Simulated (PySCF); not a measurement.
Atomic charges by several schemes

Species: C₅H₅FSi.
Structure used (GFN2-xTB), in Å, numbered top down from 1:
```
atom  x, y, z in Å
C1     3.014    0.810    1.680
C2     2.428    0.399    0.715
Si3    1.533   -0.251   -0.766
F4     1.938    0.689   -2.016
C5    -0.279   -0.084   -0.495
C6    -1.466    0.011   -0.310
C7    -2.889    0.129   -0.095
H8     3.528    1.176    2.522
H9     1.958   -1.592   -1.142
H10   -3.085    0.445    0.929
H11   -3.371   -0.833   -0.268
H12   -3.309    0.865   -0.781
```

Density: PBE0/pcSseg-1 (PySCF); schemes: Mulliken, IAO, Hirshfeld and ESP-fitted. Isolated species at its GFN2-xTB geometry, gas phase.

Task: Which atoms carry the highest charge in the Mulliken, IAO, Hirshfeld and ESP-fitted schemes?

Result: All schemes agree: Mulliken Si3 (+1.025); IAO Si3 (+1.252); Hirshfeld Si3 (+0.467); ESP-fitted Si3 (+0.884).

Task: For which atoms does the sign change between the 4 schemes (beyond +0.03 e in one, beyond −0.03 e in another)?

Result: C6. Atomic charges aren't observables, and each scheme defines them in its own way.

Task: What partial charge does each atom carry?

Result: In e:

```csv
atom,environment,Mulliken,IAO,Hirshfeld,ESP-fitted
C1,terminal alkyne carbon,-0.142,-0.164,-0.068,-0.262
C2,alkyne carbon,-0.209,-0.351,-0.156,-0.253
Si3,fluorine-bound silicon,+1.025,+1.252,+0.467,+0.884
F4,silicon-bound fluorine,-0.412,-0.531,-0.203,-0.310
C5,alkyne carbon,-0.474,-0.411,-0.188,-0.546
C6,alkyne carbon,-0.054,+0.036,-0.005,+0.294
C7,propargylic carbon,-0.160,-0.442,-0.089,-0.544
H8,alkyne hydrogen,+0.071,+0.206,+0.102,+0.290
H9,Si–H hydrogen,-0.120,-0.135,-0.063,-0.122
H10,methyl hydrogen,+0.158,+0.179,+0.067,+0.191
H11,methyl hydrogen,+0.157,+0.179,+0.067,+0.181
H12,methyl hydrogen,+0.160,+0.181,+0.069,+0.197
```

Mean size of the charges over all atoms: ESP-fitted 0.340 e, IAO 0.339 e, Mulliken 0.262 e, Hirshfeld 0.129 e. Each set sums to the total charge, 0, to within 0.001 e. The ESP scheme is a least-squares fit of atom-centred charges to the potential on four shells outside the van der Waals surface, with the total charge fixed.

Task: How many electrons does the ESP-fitted scheme count on C1?

Result: Z − q = 6 − (-0.262) = 6.262.

Task: How closely do the schemes follow one another over all atoms?

Result: Correlation coefficient and root-mean-square difference: IAO with Hirshfeld 0.99, 0.289 e; Mulliken with Hirshfeld 0.99, 0.200 e; Mulliken with IAO 0.98, 0.128 e; IAO with ESP-fitted 0.94, 0.160 e; Hirshfeld with ESP-fitted 0.92, 0.249 e; Mulliken with ESP-fitted 0.90, 0.176 e.

Task: Sum the charges by element, for elements with more than one atom.

Result: 
```json
{"element": "C", "atoms": "5", "Mulliken": "-1.040", "IAO": "-1.331", "Hirshfeld": "-0.506", "ESP-fitted": "-1.311"}
{"element": "H", "atoms": "5", "Mulliken": "+0.426", "IAO": "+0.611", "Hirshfeld": "+0.242", "ESP-fitted": "+0.737"}
```

Run time: the PBE0/pcSseg-1 NMR shielding run behind this (12 atoms in its input) took 38 s on one thread of Arm Neoverse N1, with a peak memory of 0.7 GiB. The host was shared, so the time is rough.
